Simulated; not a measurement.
Input:

Input:
```yaml
crystal:
  periodic: [false, false, false]
  atoms:
    - {symbol: C, position_ang: [-1.82218750, 0.24307566, 0.10819606]}
    - {symbol: C, position_ang: [-1.22213645, -1.16267384, 0.15283287]}
    - {symbol: C, position_ang: [0.22796139, -1.14022406, 0.63853621]}
    - {symbol: C, position_ang: [1.09470982, -0.20930879, -0.23353200]}
    - {symbol: C, position_ang: [0.48895875, 1.20890343, -0.24346996]}
    - {symbol: C, position_ang: [-0.96090815, 1.18853225, -0.72995374]}
    - {symbol: N, position_ang: [2.46339981, -0.19749596, 0.20294376]}
    - {symbol: H, position_ang: [-1.89684243, 0.63460341, 1.12889625]}
    - {symbol: H, position_ang: [-2.83967731, 0.20734390, -0.28806036]}
    - {symbol: H, position_ang: [-1.81744792, -1.80990813, 0.80134072]}
    - {symbol: H, position_ang: [-1.25937142, -1.60508446, -0.84826751]}
    - {symbol: H, position_ang: [0.65412765, -2.14503826, 0.63058421]}
    - {symbol: H, position_ang: [0.26551232, -0.78226306, 1.67391782]}
    - {symbol: H, position_ang: [1.07646839, -0.59284934, -1.26044841]}
    - {symbol: H, position_ang: [0.53163708, 1.61301407, 0.77458425]}
    - {symbol: H, position_ang: [1.09902353, 1.85928252, -0.87288278]}
    - {symbol: H, position_ang: [-0.98452659, 0.86867832, -1.77706939]}
    - {symbol: H, position_ang: [-1.37186149, 2.20062802, -0.70445990]}
    - {symbol: H, position_ang: [2.46077235, 0.16423681, 1.16560215]}
basis:
  gaussian:
    orbitals: def2-TZVPD
hamiltonian:
  xc: {name: HSE06}
magnetization: {spin_polarized: true, initial_magnetization: 1}
output: {forces: true}
```

Question: Predict the final energy.

Answer: -290.29783 Eh (HSE06/def2-TZVPD). The basis has 367 functions.

It need not be the lowest isomer of its formula.
